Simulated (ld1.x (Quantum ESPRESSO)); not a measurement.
## Logarithmic derivatives: thorium (Th), TM

```
Element                 : Th
Generator               : ld1.x (Quantum ESPRESSO) 7.5
Type                    : norm-conserving Troullier–Martins (Kleinman–Bylander form)
Functional              : LDA (PZ)
Relativity              : scalar-relativistic
Frozen core             : [Rn]
Valence charge          : 4
Reference configuration : 5f0 6d2 7s0 7p0 (charge +2)
Partial waves           : 7p (bound, empty): rc 3.30 bohr; 6d (bound): rc 3.00 bohr; 5f (bound, empty): rc 1.55 bohr; 7s (bound, empty): rc 3.20 bohr
Local potential         : the s channel
Core correction         : none
```

The phase is arctan(r·u′/u) with u = r·R(r), unwrapped; energies in Ry, scanned from -3 to 5 Ry. A pole is an energy at which the radial function vanishes at the test radius. The pseudo phase is shifted by a multiple of π to meet the all-electron one at the reference energy, and phase errors are pseudo minus all-electron; the curves can meet again beyond the range given. Levels narrower than the energy grid can be missing from the lists of poles.

```json
{"channel": "s", "radius (bohr)": "3.60", "reference energy (Ry)": "-1.12", "poles, all-electron": "0.15", "poles, pseudo": "0.01, 2.60", "unbroken range about the reference energy with phases within 0.05 rad": "below 0.4", "phase error 1 Ry above the reference energy (rad)": "-0.021"}
{"channel": "p", "radius (bohr)": "3.60", "reference energy (Ry)": "-0.76", "poles, all-electron": "-2.60, 1.39", "poles, pseudo": "0.69", "unbroken range about the reference energy with phases within 0.05 rad": "-2.1 to -0.5", "phase error 1 Ry above the reference energy (rad)": "-0.102"}
{"channel": "d", "radius (bohr)": "3.60", "reference energy (Ry)": "-1.11", "poles, all-electron": "-0.67, 3.36", "poles, pseudo": "-0.66, 4.49", "unbroken range about the reference energy with phases within 0.05 rad": "below 0.3", "phase error 1 Ry above the reference energy (rad)": "+0.021"}
{"channel": "f", "radius (bohr)": "3.60", "reference energy (Ry)": "-1.24", "poles, all-electron": "-1.19, 1.67", "poles, pseudo": "-1.19, 3.33", "unbroken range about the reference energy with phases within 0.05 rad": "-1.3 to -0.7", "phase error 1 Ry above the reference energy (rad)": "+0.180"}
```

Note: ghost state, extra bound levels that the all-electron valence spectrum of the same l lacks: p at -449.3 eV. A true bound ghost makes a file unfit for plane-wave use.

Phases in the s channel:

```csv
E (Ry),all-electron,pseudo
-3.00,1.340,1.333
-2.52,1.286,1.279
-2.04,1.179,1.170
-1.56,0.833,0.823
-1.08,-0.716,-0.716
-0.60,-1.361,-1.371
-0.12,-1.521,-1.542
0.36,-1.601,-1.646
0.84,-1.664,-1.786
1.32,-1.736,-2.672
1.80,-1.854,-4.482
2.28,-2.199,-4.657
2.76,-3.716,-4.736
3.24,-4.385,-4.807
3.72,-4.545,-4.931
4.20,-4.616,-5.601
4.68,-4.659,-7.502
```

Time and hardware: the calculation behind this took 6.7 s (wall time) on one thread (processor not recorded).
